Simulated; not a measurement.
Ideal-gas functions of `O[CH2][In]([F])[F]` at 298.15 K and 1 bar, from a frequency run at PBE0-D4/def2-TZVP.

Molar mass 183.85 g/mol, point group C1 (symmetry number 1), electronic degeneracy 1, moments of inertia 85.212, 261.236, 335.514 u Å². Harmonic wavenumbers (cm⁻¹, unscaled): 44, 69, 141, 151, 255, 460, 516, 545, 617, 746, 1096, 1158, 1230, 1397, 1483, 3041, 3156, 3784.

Use S(trans) = R[1.5 ln M + 2.5 ln T − 1.1517]; rotational temperatures θ = 24.2544 K / I; S(rot) = R[ln(√π/σ · √(T³/θAθBθC)) + 1.5]; for each mode x = 1.438777 ν̃/T, S = R[x/(eˣ − 1) − ln(1 − e⁻ˣ)] and H = RT x/(eˣ − 1); 1 cm⁻¹ = 0.0119627 kJ/mol; R = 8.31446 J/(mol·K).

Task: By hand: the entropy, in J/(mol·K).

Result: Translation 173.9. Rotation: θ = 0.2846, 0.0928, 0.0723 K, giving 114.3. Vibration, mode by mode: 21.21, 17.50, 11.67, 11.13, 7.10, 3.21, 2.59, 2.32, 1.76, 1.07, 0.27, 0.21, 0.15, 0.08, 0.05, 0.00, 0.00, 0.00, in all 80.3. Electronic 0.0. Sum 368.5 J/(mol·K).

Task: By hand: H − E and G − E in kJ/mol, counted from the electronic energy.

Result: Zero-point energy ½ × 19889 × 0.0119627 = 119.0; thermal vibration 11.6; translation, rotation and pV give 4 RT = 9.9. H − E = 140.5 kJ/mol, and G − E = 140.5 − 298.15 × 368.5/1000 = 30.6 kJ/mol.

Vibration gives 22 % of the entropy, 50.4 J/(mol·K) of it from the modes under 150 cm⁻¹: soft modes count most, and the harmonic formula is weakest for them. The sum counts one conformer and one mirror image; others add a mixing term.

Wall-clock times of runs on this molecule (8 atoms): PBE0-D4/def2-TZVP vibrational analysis, 64 s; PBE0-D4/def2-TZVP relaxation, 66 s. They ran on one NVIDIA H100 GPU, with 2 threads of AMD EPYC 7R13. The hosts and some GPUs were shared with other jobs. The program was a development build.
